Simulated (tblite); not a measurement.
`Oc1cc[c]cc1Cl` [radical] (doublet state). Structure optimised with GFN2-xTB, isolated species. This method treats the open shell by occupation alone, without spin polarisation.

```
atom  x, y, z in Å
O1    -1.3395   -1.7840    0.0827
C2    -0.4804   -0.7426    0.0324
C3     0.8879   -0.9968    0.0268
C4     1.7992    0.0521   -0.0250
C5     1.2928    1.3172   -0.0709
C6    -0.0304    1.6407   -0.0681
C7    -0.9291    0.5800   -0.0133
Cl8   -2.6487    0.8812   -0.0013
H9    -2.2467   -1.4398    0.0823
H10    1.2215   -2.0221    0.0627
H11    2.8591   -0.1449   -0.0288
H12   -0.3847    2.6584   -0.1055
```

(1) What is the longest distance between nuclei?

(2) Where is the centre of mass (commonest isotopes), and what is the radius of gyration?

(3) Work out the bond lengths O1–C2, C2–C7, C3–C4, C3–H10, C4–C5, C4–H11, C6–C7, C7–Cl8 in bohr.

(4) How far apart are these pairs, which share no bond: C4···C7, C5···C7, C5···H11, C6···Cl8, C6···H9, C6···H11, C7···H12?

(5) What is the repulsion energy of the bare nuclei, Σ ZA·ZB/RAB?

(6) How far are the heavy atoms from their best plane (unweighted least squares)?

(7) What are the angles O1–C2–C3, C4–C3–H10, C3–C4–C5, C5–C4–H11, C5–C6–H12?

(8) Give the dihedral angles O1–C2–C3–C4, C3–C2–C7–Cl8, H12–C6–C7–C2, H12–C6–C7–Cl8.

(9) Write the matrix of distances between heavy atoms (Å, lower triangle).

## Answers

(1) Cl8···H11, 5.60 Å; the next longest distance is 5.27 Å.

(2) Mass 126.995 u; centre at (-0.647, 0.185, -0.001) Å; Rg = √(Σ m r²/M) = 1.945 Å. As Ia + Ib + Ic = 2 Σ m r², the three principal moments sum to 961.0 u·Å².

(3) For O1–C2 the difference vector is (0.8591, 1.0414, -0.0503) Å, of length 1.3510 Å. 1 bohr = 0.529177 Å. O1–C2 2.553; C2–C7 2.641; C3–C4 2.628; C3–H10 2.039; C4–C5 2.577; C4–H11 2.037; C6–C7 2.629; C7–Cl8 3.299 bohr.

(4) C4···C7 2.779 Å (3 bonds apart); C5···C7 2.342 Å (2 bonds apart); C5···H11 2.143 Å (2 bonds apart); C6···Cl8 2.727 Å (2 bonds apart); C6···H9 3.798 Å (4 bonds apart); C6···H11 3.397 Å (3 bonds apart); C7···H12 2.150 Å (2 bonds apart).

(5) 396.42 Eh over 66 pairs, with full nuclear charges and distances in bohr; the largest single term is 30.92 Eh (C7 with Cl8).

(6) 0.001 Å rms; none is more than 0.002 Å off.

(7) From the scalar product of the two bond vectors; for O1–C2–C3 it is -0.9111 Å² over 1.3510 × 1.3917 Å², cos θ = -0.4846. O1–C2–C3 119.0°; C4–C3–H10 121.0°; C3–C4–C5 117.2°; C5–C4–H11 122.3°; C5–C6–H12 122.9°.

(8) O1–C2–C3–C4 180° (antiperiplanar); C3–C2–C7–Cl8 180° (antiperiplanar); H12–C6–C7–C2 180° (antiperiplanar); H12–C6–C7–Cl8 0° (synperiplanar). Dihedral signs follow IUPAC: positive where, seen along the central bond, the front bond turns clockwise onto the rear one.

(9) 
```
O1    0.000
C2    1.351  0.000
C3    2.363  1.392  0.000
C4    3.638  2.415  1.390  0.000
C5    4.071  2.720  2.351  1.363  0.000
C6    3.669  2.427  2.794  2.423  1.362  0.000
C7    2.401  1.397  2.406  2.779  2.342  1.391  0.000
Cl8   2.971  2.709  4.004  4.525  3.966  2.727  1.746  0.000
```

Its GFN2-xTB frequencies are all real (lowest 143 cm⁻¹).

Hardware: an Intel Xeon at 2.60 GHz with one thread, no GPU, shared host with 96 logical CPUs at a one-minute load of 25. Cost: 0.43 s of wall time. These figures are those of the optimisation.

One conformer stands for the species.

All values are computed, not measured.
